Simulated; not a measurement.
C2H4BClO. The species carries charge 0 and has multiplicity 1. The bonds changed during the relaxation, so this is another structure than the one it started from.

```xyz
9

B    -0.829    0.440   -1.109
C     0.058   -0.288   -0.061
Cl   -1.610    1.165    0.518
C     1.096   -0.376    0.936
O     0.120   -1.420    0.548
H    -0.266    1.307   -1.712
H    -1.607   -0.269   -1.676
H     2.114   -0.593    0.633
H     0.924    0.034    1.923
```

**Question.** List the harmonic frequencies (cm⁻¹, unscaled) at PBE0-D4/def2-TZVP. (An estimate is asked.)

**Answer.** Computed: 125, 189, 303, 405, 523, 661, 790, 843, 909, 995, 1009, 1072, 1106, 1183, 1231, 1462, 1635, 2568, 2649, 3151, 3265.

**Question.** Is this a minimum?

**Answer.** Yes, all 21 modes are real.

**Question.** Give the ideal-gas thermochemistry at 298.15 K and 1 bar (rigid rotor, harmonic oscillator; point group C1, symmetry number 1).

**Answer.** Zero-point energy 156.0 kJ/mol; H(298) − E = 172.9 kJ/mol; entropy 313.9 J/(mol·K), of which translation 165.0, rotation 109.1, vibration 39.8; G(298) − E = 79.3 kJ/mol.

**Question.** And at 400, 500, 600, 800 and 1000 K?

**Answer.** 
| T (K) | H − E (kJ/mol) | S (J/mol/K) | G − E (kJ/mol) |
| --- | --- | --- | --- |
| 400 | 182.7 | 342.0 | 45.9 |
| 500 | 194.1 | 367.3 | 10.4 |
| 600 | 206.9 | 390.5 | -27.5 |
| 800 | 235.6 | 431.7 | -109.8 |
| 1000 | 267.3 | 467.1 | -199.8 |

**Question.** Rotational constants (cm⁻¹)?

**Answer.** 0.2884, 0.09321, 0.083.

Wall-clock times of runs on this molecule (9 atoms): PBE0-D4/def2-TZVP relaxation, 30 s; PBE0-D4/def2-TZVP vibrational analysis, 2.5 min. They ran on 2 threads of Arm Neoverse V2. The hosts were shared, and the program was a development build.
